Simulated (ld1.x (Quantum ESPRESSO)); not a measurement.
PBE PAW dataset for nitrogen, non-relativistic all-electron reference.

* Element: nitrogen (N)
* Generator: ld1.x (Quantum ESPRESSO) 7.5
* Type: PAW
* Functional: PBE
* Relativity: non-relativistic
* Frozen core: [He]
* Valence charge: 5
* Reference configuration: 2s2 2p3
* Partial waves: 2s (bound): rcut 0.80, rcutus 1.05 bohr; 2s channel at -0.9 Ry: rcut 0.80, rcutus 1.05 bohr; 2p (bound): rcut 2.05, rcutus 2.35 bohr; 2p channel at -0.2 Ry: rcut 2.05, rcutus 2.35 bohr; 3d channel at 0.2 Ry: rcut 1.60, rcutus 2.15 bohr
* Local potential: all-electron potential smoothed inside 1.85 bohr (lloc = -1)
* Core correction: Bessel-smoothed model core, default radius (core density twice the valence density)
* Augmentation charge: BESSEL, radius 0.80 bohr

All-electron outer shells of the reference configuration (PBE, non-relativistic, ld1.x):

| shell | level (eV) | outermost node (bohr) | outermost maximum (bohr) |
| --- | --- | --- | --- |
| 2s | -18.56 | 0.32 | 1.02 |
| 2p | -7.10 | – | 0.98 |

Question: Does the generator finish with these settings?

Answer: Yes, a potential is produced and its reference levels are reproduced.

Question: Estimate the cutoffs (Ry, on a coarse ladder) from which the occupation-weighted sum of valence levels, in a spherical-Bessel basis at the reference potential, stays within 10 and 1 mRy of its value at 400 Ry.

Answer: 12 Ry and 25 Ry.

Question: Does the potential have ghost states?

Answer: No extra level below or beside the all-electron valence levels (s, p, d, f tested).

Question: Is the overlap operator S = 1 + Σ q|β⟩⟨β| positive definite (Bessel basis up to 400 Ry)?

Answer: Yes: its lowest eigenvalue is 0.60 (s channel).

Its largest configuration-test error is -34 meV (2s2 2p1). Test run stopped at test 3 of 7 (negative rho).

Run time: the calculation behind this took 0.76 s of wall time on one thread (processor not recorded).
